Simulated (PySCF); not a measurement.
Job file and geometry (Å, from GFN2-xTB) of an NMR shielding run on `C=C[Se][Si@H](CC#N)NC`, C5H10N2SeSi, GIAO PBE0/pcSseg-1 NMR shielding, non-relativistic, gas phase in PySCF; density fitting, a coarse starting grid and PySCF grid level 2 are the driver's defaults:

```
$ OMP_NUM_THREADS=1 python probes_run.py task.json out

{"job": {"kind": "nmr", "xc": "PBE0", "basis": "pcSseg-1"}, "charge": 0, "multiplicity": 1}
C      4.123174    -0.417485    -0.299281
C      2.823168    -0.562974    -0.484081
Se     1.613926    -1.096566     0.886526
Si    -0.291288    -0.404172    -0.179947
C     -0.326295     1.517094    -0.276026
C     -1.425900     1.953938    -1.070031
N     -2.319474     2.267216    -1.713629
N     -1.545450    -0.902132     0.864133
C     -2.949604    -0.654339     0.620907
H      4.775322    -0.135051    -1.108991
H      4.579809    -0.578230     0.662941
H      2.356842    -0.410679    -1.447800
H     -0.252207    -0.925439    -1.558019
H      0.598050     1.895720    -0.715733
H     -0.424383     1.936920     0.727204
H     -1.397848    -1.730394     1.423744
H     -3.415664    -1.464901     0.054725
H     -3.475435    -0.543742     1.569955
H     -3.056546     0.264468     0.051105
```

Task: What does the program print?

Result: 
```
coarse grid: 74608 points
cycle   1  E = -2995.9421387634  dE =  4.661e-02  |g| = 8.703e-01  |ddm| = 4.198e+00
cycle   2  E = -2995.7877712693  dE =  1.544e-01  |g| = 1.087e+00  |ddm| = 1.435e+00
cycle   3  E = -2995.9976972027  dE = -2.099e-01  |g| = 4.190e-01  |ddm| = 1.143e+00
cycle   4  E = -2996.0328734511  dE = -3.518e-02  |g| = 1.039e-01  |ddm| = 3.040e-01
cycle   5  E = -2996.0350054382  dE = -2.132e-03  |g| = 2.755e-02  |ddm| = 1.110e-01
cycle   6  E = -2996.0351702647  dE = -1.648e-04  |g| = 7.626e-03  |ddm| = 2.902e-02
cycle   7  E = -2996.0351829001  dE = -1.264e-05  |g| = 2.495e-03  |ddm| = 7.534e-03
cycle   8  E = -2996.0351843979  dE = -1.498e-06  |g| = 7.594e-04  |ddm| = 2.536e-03
final grid: 156744 points
cycle   9  E = -2996.0352342635  dE =  1.678e-07  |g| = 1.198e-03  |ddm| = 2.173e-03
cycle  10  E = -2996.0352334859  dE =  7.775e-07  |g| = 2.168e-03  |ddm| = 2.494e-03
cycle  11  E = -2996.0352346019  dE = -1.116e-06  |g| = 3.079e-04  |ddm| = 1.609e-03
cycle  12  E = -2996.0352346217  dE = -1.976e-08  |g| = 5.673e-05  |ddm| = 2.365e-04
cycle  13  E = -2996.0352346224  dE = -7.603e-10  |g| = 5.458e-06  |ddm| = 4.132e-05
converged SCF energy = -2996.0352346224

GIAO shielding tensors (ppm)
atom      isotropic    diamagn.    paramagn.     s11        s22        s33       span
  0 C       58.514     251.680    -193.166    -62.688     78.194    160.036    222.725
  1 C       50.990     258.864    -207.874    -57.819     55.414    155.375    213.194
  2 Se    1791.484    3004.129   -1212.646   1341.778   1720.858   2311.815    970.037
  3 Si     352.649     881.277    -528.628    319.237    341.811    396.898     77.660
  4 C      180.287     257.427     -77.140    170.045    181.944    188.871     18.825
  5 C       63.218     260.839    -197.621    -54.098    -47.394    291.146    345.244
  6 N      -30.208     339.632    -369.840   -202.031   -182.373    293.780    495.811
  7 N      243.029     324.859     -81.831    208.851    247.073    273.162     64.311
  8 C      155.141     242.144     -87.003    131.959    146.386    187.077     55.118
  9 H       25.661      28.028      -2.367     21.367     24.512     31.104      9.737
 10 H       25.841      30.649      -4.808     21.719     23.928     31.876     10.157
 11 H       25.461      32.824      -7.363     21.604     23.662     31.117      9.513
 12 H       25.675      30.849      -5.174     22.608     24.081     30.336      7.728
 13 H       29.977      31.202      -1.225     24.096     30.468     35.366     11.269
 14 H       29.937      30.981      -1.044     25.415     29.223     35.174      9.759
 15 H       31.250      33.765      -2.516     20.386     32.500     40.863     20.477
 16 H       28.715      27.263       1.452     23.424     26.396     36.324     12.900
 17 H       28.769      27.146       1.623     23.649     26.349     36.310     12.661
 18 H       28.201      29.647      -1.446     22.045     29.206     33.353     11.308
```

Relativistic effects, spin–orbit coupling among them, are left out; they matter for Se and for the light atoms bonded to it.

Size and cost of the density-fitted run: 234 basis functions, 110 s wall time on 1 thread of an Arm Neoverse N1, shared host; peak memory 1 GiB.
